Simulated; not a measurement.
Coupled-cluster diagnostics for [Cu(CO)2]+ (CuC₂O₂⁺).

Geometry of the singlet (B3LYP-D4/def2-SVP):

Cartesian coordinates in Å:
```
Cu 0.0018 0.0000 0.0011
C 0.6613 1.4415 -1.1048
O 1.0428 2.2767 -1.7461
C -0.6606 -1.4415 1.1052
O -1.0453 -2.2767 1.7446
```

Correlated methods freeze 13 core orbitals.

Question: Estimate the CCSD(T) correlation energy, the shares of MP2 and (T), T1 and the reference's ⟨S²⟩ for: charge 1, singlet, own geometry in def2-TZVPP; and the rough time on 4 threads of Arm Neoverse V1 on a shared host.

Answer: 
```
                          state       basis  correlation (eV)  MP2 share (%)  (T) share (%)     T1  ⟨S²⟩ (pure)  wall time
charge 1, singlet, own geometry  def2-TZVPP           -33.030          101.6            4.7  0.023  0.00 (0.00)       51 s
```
Customary marks for T1 are 0.02 (closed shells), 0.045 (open shells) and about 0.05 (3d metals). T1 exceeds 0.02 in 1 of 1 rows and 0.045 in 0; the higher it lies, the less the single-reference result can be trusted.
